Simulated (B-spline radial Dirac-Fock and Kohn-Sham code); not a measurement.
Binding energies of U⁸⁴⁺

System: uranium as U⁸⁴⁺, configuration 1s2 2s2 2p4; nuclear rms radius 5.8571 fm (A = 238).

Input of the calculation (task.json; shells as n, l, electrons):

```json
{"items": [{
  "Z": 92,
  "q": 84,
  "cfg": [[1, 0, 2], [2, 0, 2], [2, 1, 4]],
  "A": 238,
  "rrms": 5.8571,
  "do": ["binding"]
}]}
```

Run with: `python xray_run.py task.json out`

The computed values come from a radial atomic solver: Dirac-Fock ΔSCF + Breit + QED. No correlation. Energies are counted from the vacuum level.

All terms are in eV, carry their sign (relaxation lowers the binding energy) and add up to the binding energy; ⟨r⟩ is the mean radius of the orbital in the initial state.

```
subshell  −ε (Koopmans)  relaxation    Gaunt  retardation      QED  binding energy  ⟨r⟩ (bohr)
      1s       126295.1      -21.14  -456.71        30.37  -258.55        125589.1       0.014
      2s        30780.8       -2.27   -54.90         3.81   -45.27         30682.1       0.055
      2p        27553.6       -2.66   -67.40        13.24    -6.23         27490.5       0.054
```

For the deepest level, K (1s), the Breit terms make up -0.339 % of the binding energy, QED -0.206 % and orbital relaxation -0.017 %.

Going to the tabulated ground configuration of the next ion removes an electron from L2,3 (2p), computed at 27490.5 eV. NIST lists 26150 ± 200 eV as the ionisation energy of this species (theoretical), -1340.51 eV from the computed value. Where a p, d or f shell is open in either ion the computed value averages over both j values and all terms, while the table refers to the lowest levels; that difference holds spin-orbit splitting (largest in heavy or highly charged ions), term energies where several electrons share open shells, and correlation, and it can reach 10 % or more.
